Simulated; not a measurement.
Values are calculated unless marked as measured or tabulated.
These are the eigenvalues of the occupied orbitals of an atom or ion with whole-number occupations (eV). Level of theory: non-relativistic Kohn-Sham, PBE, spin-polarised, spherical densities, point nucleus (a radial shooting solver on a logarithmic mesh with Libxc functionals).

1s down: -109771.3
1s up: -109771.3
2s up: -19224.72
2s down: -19224.63
2p up: -18628.23
2p down: -18628.18
3s up: -4931.105
3s down: -4929.889
3p up: -4636.574
3p down: -4635.459
3d up: -4086.259
3d down: -4085.443
4s up: -1289.482
4s down: -1289.039
4p up: -1151.464
4p down: -1150.988
4d up: -893.5969
4d down: -893.0159
4f up: -534.7507
4f down: -533.8161
5s up: -303.0002
5s down: -298.9204
5p up: -248.1308
5p down: -243.8670
5d up: -151.4068
5d down: -146.8095
6s up: -63.4434
6s down: -60.5633
6p up: -47.6399
6p down: -45.3605
5f up: -39.5703

Which element is it, and in what charge state? The configuration may be excited. Open shells, if any, are filled with parallel spins first.

Answer. Z = 96, curium, charge +3: Cm3+ in [Rn] 5f7. The list shows which subshells hold electrons but not how many an open one holds; the 1s level, -4034 hartree, gives Z - s = 89.8 by -(Z - s)^2/2, which with screening narrows Z to a few neighbours, and the depths of the outer levels then fix element, charge and occupations together.

Cost: the run behind this took 0.31 s of wall time on one thread (processor not recorded).
